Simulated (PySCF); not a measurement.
PySCF input file for Sb(Me)2(TeH) (C₂H₇SbTe), SMILES [CH3][Sb]([CH3])[TeH], PBE0-D3(BJ)/def2-SVP. The structure is a stationary point at PBE0-D3(BJ)/def2-SVP. The structure was generated by enumeration; whether it is a known compound was not checked. The def2 effective core potentials stand for the cores of Sb, Te; spin–orbit coupling is left out.

```python
import numpy as np
from pyscf import gto, scf, dft, df
from pyscf.hessian import thermo

mol = gto.M(
    atom='''
    Sb   -1.11109717    0.43859385    0.00000000
    C    -1.59845694   -0.96427511    1.58641479
    H    -1.22854296   -0.57343366    2.54409502
    H    -2.69247164   -1.07284909    1.63755605
    H    -1.14442192   -1.94583194    1.39262251
    C    -1.59845693   -0.96427510   -1.58641480
    H    -1.22854296   -0.57343366   -2.54409502
    H    -1.14442191   -1.94583194   -1.39262253
    H    -2.69247164   -1.07284908   -1.63755606
    Te    1.61539119   -0.09881792    0.00000000
    H     1.97796983    1.52577615    0.00000001
    ''',
    basis='def2-SVP',
    ecp={'Sb': 'def2-svp', 'Te': 'def2-svp'},
    charge=0,
    spin=0,
    max_memory=1600,
    verbose=3,
)
mf = dft.RKS(mol, xc='pbe0').density_fit(auxbasis='def2-universal-jkfit')
mf.disp = 'd3bj'
mf.grids.level = 3
mf.conv_tol = 1e-11
mf.max_cycle = 100
mf.kernel()

# [left out here: the lines that compute and print the analytic Hessian (its translational invariance restored by hand, since the grid's response is missing), thermochemistry and intensities]
```

Log of the run:

```
converged SCF energy = -588.57523342989

WARN: DFTD3 does not support analytical Hessian, using finite difference


WARN: Mole.unit (angstrom) is changed to Bohr

Mode                                 0                   1                   2
Irrep
Freq [cm^-1]                       62.6506            123.6011            125.6603
Reduced mass [au]                   1.4490              1.0505              3.2764
Force const [Dyne/A]                0.0034              0.0095              0.0305
Char temp [K]                      90.1403            177.8344            180.7971
Normal mode                   x     y     z       x     y     z       x     y     z
       0  Sb                -0.00  0.00  0.01    0.00 -0.00  0.01    0.01 -0.02 -0.00
       1   C                -0.10  0.03  0.01   -0.03 -0.00 -0.00   -0.15  0.02 -0.02
       2   H                -0.15  0.05  0.03   -0.38  0.16  0.07   -0.22  0.01  0.01
       3   H                -0.10  0.04 -0.05   -0.02 -0.27 -0.28   -0.16  0.07 -0.12
       4   H                -0.08  0.03  0.06    0.26  0.09  0.18   -0.18 -0.01  0.03
       5   C                 0.10 -0.03  0.01    0.03  0.00 -0.00   -0.15  0.02  0.02
       6   H                 0.15 -0.05  0.03    0.38 -0.16  0.07   -0.22  0.01 -0.01
       7   H                 0.08 -0.03  0.06   -0.26 -0.09  0.18   -0.18 -0.01 -0.03
       8   H                 0.10 -0.04 -0.05    0.02  0.27 -0.28   -0.16  0.07  0.12
       9  Te                -0.00 -0.00 -0.02    0.00  0.00 -0.01    0.03  0.01  0.00
      10   H                 0.00 -0.00  0.75   -0.00  0.00 -0.30   -0.06  0.03  0.00
Mode                                 3                   4                   5
Irrep
Freq [cm^-1]                      132.9971            148.2300            181.9929
Reduced mass [au]                   1.0839              1.5935              2.3324
Force const [Dyne/A]                0.0113              0.0206              0.0455
Char temp [K]                     191.3532            213.2700            261.8472
Normal mode                   x     y     z       x     y     z       x     y     z
       0  Sb                 0.00  0.01  0.00   -0.00 -0.00  0.02    0.01  0.03  0.00
       1   C                 0.01 -0.03 -0.03   -0.12  0.01 -0.01   -0.01 -0.10 -0.11
       2   H                -0.34  0.12  0.04   -0.03 -0.08 -0.00    0.05 -0.28 -0.06
       3   H                 0.02 -0.32 -0.31   -0.13  0.19  0.02   -0.02 -0.02 -0.09
       4   H                 0.32  0.09  0.13   -0.29 -0.05 -0.05   -0.10 -0.10 -0.28
       5   C                 0.01 -0.03  0.03    0.12 -0.01 -0.01   -0.01 -0.10  0.11
       6   H                -0.34  0.12 -0.04    0.03  0.08 -0.00    0.05 -0.28  0.06
       7   H                 0.32  0.09 -0.13    0.29  0.05 -0.05   -0.10 -0.10  0.28
       8   H                 0.02 -0.32  0.31    0.13 -0.19  0.02   -0.02 -0.02  0.09
       9  Te                -0.00 -0.01 -0.00    0.00  0.00 -0.01   -0.01  0.00 -0.00
      10   H                 0.04 -0.02 -0.00   -0.00  0.00 -0.55    0.02 -0.00 -0.00
Mode                                 6                   7                   8
Irrep
Freq [cm^-1]                      191.6223            516.7180            517.9840
Reduced mass [au]                  32.3548              4.2335              4.2153
Force const [Dyne/A]                0.7000              0.6660              0.6664
Char temp [K]                     275.7018            743.4422            745.2637
Normal mode                   x     y     z       x     y     z       x     y     z
       0  Sb                -0.06  0.02 -0.00    0.01  0.03 -0.00    0.00  0.00  0.03
       1   C                 0.01 -0.01 -0.00   -0.04 -0.11  0.13    0.04  0.11 -0.13
       2   H                 0.04 -0.02 -0.01   -0.03 -0.11  0.13    0.03  0.11 -0.12
       3   H                 0.02 -0.05  0.03   -0.04 -0.13  0.14    0.04  0.13 -0.14
       4   H                 0.04  0.01 -0.04   -0.02 -0.09  0.11    0.02  0.10 -0.11
       5   C                 0.01 -0.01  0.00   -0.04 -0.11 -0.13   -0.04 -0.11 -0.13
       6   H                 0.04 -0.02  0.01   -0.03 -0.11 -0.13   -0.03 -0.11 -0.12
       7   H                 0.04  0.01  0.04   -0.02 -0.09 -0.11   -0.02 -0.10 -0.11
       8   H                 0.02 -0.05 -0.03   -0.04 -0.13 -0.14   -0.04 -0.13 -0.14
       9  Te                 0.06 -0.01  0.00    0.00 -0.00 -0.00    0.00  0.00  0.00
      10   H                 0.07 -0.02 -0.00   -0.04  0.01 -0.00    0.00 -0.00  0.01
Mode                                 9                  10                  11
Irrep
Freq [cm^-1]                      556.9803            725.3217            759.3607
Reduced mass [au]                   1.0246              1.1414              1.1739
Force const [Dyne/A]                0.1873              0.3538              0.3988
Char temp [K]                     801.3707           1043.5765           1092.5509
[...]
       7   H                 0.22  0.21  0.25    0.00  0.13  0.32    0.15  0.11  0.31
       8   H                -0.02 -0.34 -0.30    0.02 -0.01  0.22   -0.05  0.23  0.28
       9  Te                -0.00  0.00  0.00   -0.00 -0.00  0.00   -0.00 -0.00 -0.00
      10   H                 0.15 -0.03  0.00   -0.01  0.00  0.00   -0.00 -0.00  0.00
Mode                                15                  16                  17
Irrep
Freq [cm^-1]                     1226.7533           1422.3602           1424.7361
Reduced mass [au]                   1.1909              1.0593              1.0573
Force const [Dyne/A]                1.0560              1.2626              1.2645
Char temp [K]                    1765.0248           2046.4596           2049.8781
Normal mode                   x     y     z       x     y     z       x     y     z
       0  Sb                -0.00 -0.00  0.00    0.00  0.00 -0.00   -0.00  0.00  0.00
       1   C                -0.02 -0.05  0.06    0.01 -0.04 -0.03    0.04  0.00  0.02
       2   H                 0.15  0.30 -0.17   -0.36  0.02  0.10   -0.27  0.32 -0.00
       3   H                -0.05  0.24 -0.29   -0.01  0.36  0.35    0.06 -0.22  0.11
       4   H                 0.16  0.12 -0.30    0.24  0.10 -0.11   -0.36 -0.12 -0.31
       5   C                -0.02 -0.05 -0.06   -0.01  0.04 -0.03   -0.04 -0.00  0.02
       6   H                 0.15  0.30  0.17    0.36 -0.02  0.10    0.27 -0.32 -0.00
       7   H                 0.16  0.12  0.30   -0.24 -0.10 -0.11    0.36  0.12 -0.31
       8   H                -0.05  0.24  0.29    0.01 -0.36  0.35   -0.06  0.22  0.11
       9  Te                -0.00 -0.00  0.00    0.00  0.00  0.00   -0.00 -0.00 -0.00
      10   H                -0.01 -0.00  0.00    0.00  0.00 -0.00   -0.00 -0.00  0.00
Mode                                18                  19                  20
Irrep
Freq [cm^-1]                     1431.9371           1435.8342           2145.8243
Reduced mass [au]                   1.0529              1.0554              1.0159
Force const [Dyne/A]                1.2719              1.2820              2.7560
Char temp [K]                    2060.2387           2065.8457           3087.3635
Normal mode                   x     y     z       x     y     z       x     y     z
       0  Sb                 0.00  0.00 -0.00   -0.00  0.00 -0.00    0.00 -0.00  0.00
       1   C                 0.01  0.03  0.03   -0.04  0.02  0.00   -0.00  0.00 -0.00
       2   H                 0.16  0.17 -0.10    0.42 -0.28 -0.05   -0.00 -0.00  0.00
       3   H                 0.04 -0.41 -0.24   -0.04 -0.01 -0.29   -0.00  0.00  0.00
       4   H                -0.39 -0.15 -0.08    0.16  0.04  0.32    0.00  0.00 -0.00
       5   C                 0.01  0.03 -0.03   -0.04  0.02 -0.00   -0.00  0.00  0.00
       6   H                 0.16  0.17  0.10    0.42 -0.28  0.05   -0.00 -0.00 -0.00
       7   H                -0.39 -0.15  0.08    0.16  0.04 -0.32    0.00  0.00  0.00
       8   H                 0.04 -0.41  0.24   -0.04 -0.01  0.29   -0.00  0.00 -0.00
       9  Te                 0.00 -0.00  0.00    0.00 -0.00  0.00   -0.00 -0.01  0.00
      10   H                -0.00  0.00  0.00   -0.01  0.00 -0.00    0.22  0.97 -0.00
Mode                                21                  22                  23
Irrep
Freq [cm^-1]                     3064.1544           3065.2625           3181.9522
Reduced mass [au]                   1.0312              1.0314              1.1053
Force const [Dyne/A]                5.7046              5.7098              6.5936
Char temp [K]                    4408.6360           4410.2303           4578.1208
Normal mode                   x     y     z       x     y     z       x     y     z
       0  Sb                 0.00  0.00  0.00   -0.00 -0.00  0.00    0.00  0.00  0.00
       1   C                -0.01 -0.02  0.02    0.01  0.02 -0.02    0.06 -0.02  0.01
       2   H                -0.13 -0.14 -0.31    0.13  0.14  0.31   -0.07 -0.09 -0.21
       3   H                 0.44  0.04 -0.01   -0.45 -0.04  0.01   -0.51 -0.05  0.02
       4   H                -0.17  0.34  0.08    0.17 -0.34 -0.08   -0.14  0.33  0.07
       5   C                -0.01 -0.02 -0.02   -0.01 -0.02 -0.02    0.06 -0.02 -0.01
       6   H                -0.13 -0.14  0.31   -0.13 -0.14  0.31   -0.07 -0.09  0.21
       7   H                -0.17  0.34 -0.08   -0.17  0.34 -0.08   -0.14  0.33 -0.07
       8   H                 0.44  0.04  0.01    0.45  0.04  0.01   -0.51 -0.05 -0.02
       9  Te                -0.00  0.00  0.00    0.00  0.00  0.00   -0.00  0.00 -0.00
      10   H                 0.00  0.00 -0.00   -0.00 -0.00 -0.00   -0.00 -0.00  0.00
Mode                                24                  25                  26
Irrep
Freq [cm^-1]                     3182.2544           3198.0012           3198.2842
Reduced mass [au]                   1.1050              1.1068              1.1066
Force const [Dyne/A]                6.5932              6.6694              6.6690
Char temp [K]                    4578.5555           4601.2117           4601.6189
Normal mode                   x     y     z       x     y     z       x     y     z
       0  Sb                -0.00 -0.00  0.00   -0.00 -0.00  0.00   -0.00 -0.00  0.00
       1   C                -0.06  0.01 -0.01   -0.00 -0.05 -0.04    0.00  0.05  0.04
       2   H                 0.08  0.10  0.23    0.18  0.18  0.45   -0.18 -0.18 -0.44
       3   H                 0.50  0.05 -0.02    0.06 -0.00 -0.01   -0.05  0.00  0.01
       4   H                 0.14 -0.32 -0.07   -0.18  0.37  0.07    0.18 -0.38 -0.08
       5   C                 0.06 -0.01 -0.01   -0.00 -0.05  0.04   -0.00 -0.05  0.04
       6   H                -0.08 -0.10  0.23    0.18  0.18 -0.45    0.18  0.18 -0.44
       7   H                -0.14  0.32 -0.07   -0.18  0.37 -0.07   -0.18  0.38 -0.08
       8   H                -0.50 -0.05 -0.02    0.06 -0.00  0.01    0.05 -0.00  0.01
       9  Te                 0.00 -0.00 -0.00   -0.00  0.00  0.00    0.00  0.00 -0.00
      10   H                 0.00  0.00  0.00    0.00  0.00  0.00   -0.00 -0.00  0.00
temperature 298.1500 [K]
pressure 101325.00 [Pa]
Rotational constants [GHz] 3.59351 0.80696 0.77598
Symmetry number 1
Zero-point energy (ZPE) 0.07940 [Eh]   208476.032 [J/mol]
                           tot       elec      trans        rot        vib
Entropy [J/mol/K]       399.599      0.000    179.041    122.791     97.768
Cv [J/mol/K]            110.564      0.000     12.472     12.472     85.621
Cp [J/mol/K]            118.879      0.000     20.786     12.472     85.621
Internal energy [J/mol]                      3718.434   3718.434 223390.377
Internal energy [Eh]   -588.48732  -588.57523
Enthalpy [J/mol]                             6197.391   3718.434 223390.377
Enthalpy [Eh]          -588.48637
Gibbs free energy [J/mol]                  -47183.583 -32891.584 194240.914
Gibbs free energy [Eh] -588.53175
mode   freq/cm-1   IR/(km/mol)
   1       62.65         0.399
   2      123.60         0.006
   3      125.66         0.226
   4      133.00         0.142
   5      148.23         0.005
   6      181.99         0.809
   7      191.62         5.252
   8      516.72        15.292
   9      517.98        19.512
  10      556.98         3.387
  11      725.32         2.376
  12      759.36         1.149
  13      783.20        26.167
  14      837.64        29.740
  15     1213.15         0.060
  16     1226.75         2.295
  17     1422.36         9.884
  18     1424.74         0.907
  19     1431.94         5.387
  20     1435.83        12.947
  21     2145.82        40.951
  22     3064.15         9.101
  23     3065.26         5.225
  24     3181.95         1.643
  25     3182.25         0.011
  26     3198.00         0.836
  27     3198.28         1.023
max |gradient| / (hartree/bohr): 2.6915338164266936e-05
APT charges: [ 0.7208 -0.2507  0.0235  0.0072 -0.0014 -0.2507  0.0235 -0.0014  0.0072
 -0.2028 -0.0753]
```

The run converged.
